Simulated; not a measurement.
Reaction (ligand exchange at the Si–Te bond): `[CH3][AlH][Te][SiH3]` + `[OH][SnH2][OH]` → `[OH][SnH2][O][SiH3]` + `[CH3][AlH][TeH]`

Isolated molecules relaxed with PBE0-D4/def2-TZVP; ΔE leaves out vibrations. CBS: MP2 limit from def2 TZ/QZ plus the TZ coupled-cluster correction, frozen cores. DFT in def2-TZVPP. Elements past krypton have def2 core potentials. For Sn, Te outer-core shells are correlated without core-valence functions, which leaves a few kJ/mol of doubt a bond. One conformer a species, not always the lowest.

| level | ΔE (kJ/mol) |
| --- | --- |
| PBE | -25.0 |
| r2SCAN | -37.5 |

Question: What does CCSD(T)/CBS give? (An estimate is asked.)

Answer: The calculation gave: -39.5 kJ/mol. The listed levels differ from it by 14.5, 2.0 kJ/mol.

Largest T1 diagnostic among the species: 0.014.

In def2-TZVPP, CCSD(T) changes the Hartree–Fock value by +21.7 kJ/mol (the triples alone add +4.2 kJ/mol) and MP2 changes it by +28.5 kJ/mol. The D4 term adds +4.7 kJ/mol with B3LYP and +2.5 kJ/mol with PBE0; it sums over pairs of atoms, weighted by their polarisabilities, and B3LYP, whose exchange is more repulsive, gets the larger term. From PBE to PBE0 (25 % exact exchange), in def2-TZVPP and without D4, ΔE moves by −4.8 kJ/mol.

B3LYP here is the variant with VWN-RPA as its local correlation; programs differ in this.

CCSD(T)/CBS has its own doubt, a few kJ/mol and more with outer-core shells, so smaller differences from it don't rank the levels.

Wall times of runs on species here (7 to 11 atoms): PBE0-D4/def2-TZVPP single point (4 runs), 1.1 to 5.5 s each; PBE0-D4/def2-TZVP relaxation (4 runs), 31 to 53 s each; PBE0-D4/def2-TZVP vibrational analysis (3 runs), 40 s to 1.9 min each; CCSD(T)/def2-TZVPP single point (4 runs), 28 s to 4.3 min each. They ran on 2 to 4 threads of Arm Neoverse V1 or Arm Neoverse V2. The hosts were shared with other jobs. The program was a development build.
